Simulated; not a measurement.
The gradient vanishes at this geometry of C2H6Cl2Si (drawn as ClC[SiH2]CCl) (point group C2v).

```xyz
11

Cl    -0.5118    -2.7596     1.2664
C     -0.8862    -1.3178     0.2462
Si     0.5629    -0.0960     0.3688
C      0.2003     1.4348    -0.6955
Cl     1.5937     2.5748    -0.5585
H     -1.8285    -0.8939     0.6179
H     -1.0483    -1.6791    -0.7780
H      0.7269     0.3253     1.7895
H      1.8019    -0.7565    -0.1324
H     -0.6954     1.9769    -0.3643
H      0.0846     1.1912    -1.7600
```
Charge 0, spin multiplicity 1.

### Question
A frequency calculation with PBE/def2-TZVP, restricted as run follows. What does it show?

### Answer
Minimum. Vibrational wavenumbers (cm⁻¹): 55, 75, 85, 199, 199, 445, 547, 631, 662, 733, 734, 791 (the lowest ones). Another start of this set ends 1.34 kcal/mol lower at this level (same bonds; that end against this one: another conformation, C–Si–C–Cl torsions 62° against 180°; C2).
